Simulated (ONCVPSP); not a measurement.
## Before and after: ONCV potential for Ac

actinium, optimised norm-conserving Vanderbilt (ONCV), made with ONCVPSP 4.0.1 (PBE, scalar-relativistic). Core [Xe] 4f14 5d10 6s2, reference 6p6 6d1 7s2. Waves: 7s: rc 3.70 bohr, ncon 4, nbas 8, qcut 1.4 1/bohr, 2 projectors, debl 1.4 Ha; 6p: rc 2.75 bohr, ncon 4, nbas 8, qcut 6.3 1/bohr, 1 projector; 6d: rc 3.20 bohr, ncon 4, nbas 9, qcut 2.8 1/bohr, 1 projector; f scattering state at 0.05 Ha: rc 3.95 bohr, ncon 4, nbas 8, qcut 3 1/bohr, 2 projectors, debl 0.9 Ha. Local part: polynomial inside 2.35 bohr (lpopt 2, dvloc0 0 Ha). Core correction: Teter function, fcfact 1.75, rcfact 1.45.

In the f channel the program set the typed energies aside and used 0.001, 0.901 Ha.

All-electron outer shells of the reference configuration (PBE, scalar-relativistic, ld1.x):

| shell | level (eV) | outermost node (bohr) | outermost maximum (bohr) |
| --- | --- | --- | --- |
| 6s | -40.59 | 0.84 | 1.45 |
| 6p | -20.12 | 0.95 | 1.75 |
| 7s | -3.94 | 1.90 | 3.76 |
| 6d | -2.25 | 1.17 | 2.65 |

Change: p: rc 3.88.

Cutoffs: the cutoffs (Ha) at which the residual kinetic energy of the hardest occupied pseudo-wave falls to 1 and 0.1 mHa per electron; they do not see the model core or the augmentation charge, which bear on the density cutoff. Errors are all-electron minus pseudo energies relative to the spin-unpolarised reference configuration.

Question: What does the change do?

Answer: The potential gets softer (10 Ha and 13 Ha → 7.0 Ha and 11 Ha); the bound ghost in p disappears; of the 3 tests that both files solve, the error grows in 0 and shrinks in 2 by more than 15 % and 0.3 meV (median size 2.1 → 1.4 meV). A larger radius leaves more room for a smooth pseudo-wave, so fewer plane waves are needed.

```tsv
quantity	base	changed
cutoff, loose	10 Ha	7.0 Ha
cutoff, tight	13 Ha	11 Ha
loose cutoff by channel	s 2.7 Ha, p 10 Ha, d 3.7 Ha	s 2.7 Ha, p 7.0 Ha, d 3.7 Ha
bound ghosts	p	none
GHOST(+) flags under 300 eV	s at 15.9 eV	s at 15.9 eV, p at 27.4 eV
tests with a reliable result	3 of 4	3 of 4
error for 6p6 6d1 7s1, meV [ΔE 6.26 eV]	-2.1	-1.5
error for 6p6 6d1 7s0, meV [ΔE 17.51 eV]	-6.3	+1.4
error for 6p6 6d1 7s1.5, meV [ΔE 2.54 eV]	-0.9	-0.8
s: phases at 3.75 bohr within 0.05 rad from the reference energy up to (Ha; the scan ends near 5)	0.5	0.5
d: phases at 3.25 bohr within 0.05 rad from the reference energy up to (Ha; the scan ends near 5)	1.0	1.0
f: phases at 4.01 bohr within 0.05 rad from the reference energy up to (Ha; the scan ends near 5)	0.3	0.3
rms error of d²Exc/dni dnj with the model core, mHa	0.85	0.84
```

Changed file: The cutoffs count occupied waves only; projector 2 of the f channel, the hardest unoccupied one, needs 22 Ha at the loose tolerance. A true bound ghost makes a file unfit for plane-wave use even where its test errors are small: the radial tests pick states by their node count and pass the ghost by.

Of two timed runs behind this, the shorter took 4 s of wall time and the longer 4.2 s, on one thread (processor not recorded).
